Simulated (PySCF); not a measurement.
Compound: C3H10BN.
Cartesian coordinates in Å at the PBE0-D3(BJ)/def2-SVP level; atoms count from 1:
```xyz
15
C3H10BN angstrom
B      2.270   -0.237   -0.236
N      0.922   -0.204   -0.561
C     -0.197    0.083    0.319
C     -0.931    1.343   -0.128
C     -1.135   -1.114    0.415
H      2.605   -0.007    0.905
H      3.076   -0.495   -1.101
H      0.639   -0.396   -1.518
H      0.240    0.267    1.314
H     -1.762    1.580    0.554
H     -1.354    1.212   -1.138
H     -0.247    2.204   -0.156
H     -1.574   -1.348   -0.569
H     -1.965   -0.911    1.109
H     -0.597   -2.006    0.768
```

Jobs on this species (15 atoms, 40 electrons) with PySCF (density fitting). Hardware of each: Arm Neoverse V1, one thread, no GPU, shared host. Times come from a shared host and carry two figures at best. Peak memory is the resident size of the whole Python process, interpreter and libraries included.

```csv
level and settings,work,basis functions,SCF cycles,wall time,peak memory
"delta-SCF UKS SCAN, def2-TZVP on the ionised atom, pcseg-1 elsewhere, spin-free X2C","ΔSCF core ionisation, 4 holes",137,?,?,?
"delta-SCF UKS SCAN, pcX-2 on the ionised atom, pcseg-1 elsewhere, non-relativistic","ΔSCF core ionisation, 4 holes",151,67,32 s,0.54 GiB
"delta-SCF UKS PBE, pcX-2 on the ionised atom, pcseg-1 elsewhere, spin-free X2C","ΔSCF core ionisation, 4 holes",151,63,19 s,0.51 GiB
"delta-SCF UKS SCAN, pcX-2 on the ionised atom, pcseg-1 elsewhere, spin-free X2C","ΔSCF core ionisation, 4 holes",151,66,34 s,0.54 GiB
"delta-SCF UKS SCAN, pcX-1 on the ionised atom, pcseg-1 elsewhere, spin-free X2C","ΔSCF core ionisation, 4 holes",130,67,27 s,0.44 GiB
"delta-SCF UKS B3LYP, pcX-2 on the ionised atom, pcseg-1 elsewhere, spin-free X2C","ΔSCF core ionisation, 4 holes",151,59,32 s,0.60 GiB
"delta-SCF UKS PBE0, pcX-2 on the ionised atom, pcseg-1 elsewhere, spin-free X2C","ΔSCF core ionisation, 4 holes",151,60,31 s,0.60 GiB
"PBE0-D3(BJ)/def2-SVP, grid level 1",geometry optimisation from a GFN2-xTB start shaken at random,120,62,49 s,0.51 GiB
```

**Question.** Fill in the missing figures.

**Answer.** 
- delta-SCF UKS SCAN, def2-TZVP on the ionised atom, pcseg-1 elsewhere, spin-free X2C; ΔSCF core ionisation, 4 holes: 31 s, 0.47 GiB, 65 SCF cycles

**Question.** What do all jobs in the table cost together?

**Answer.** About 4.2 min; the longest takes about 19 % of that, and about 2.6 times as long as the shortest.
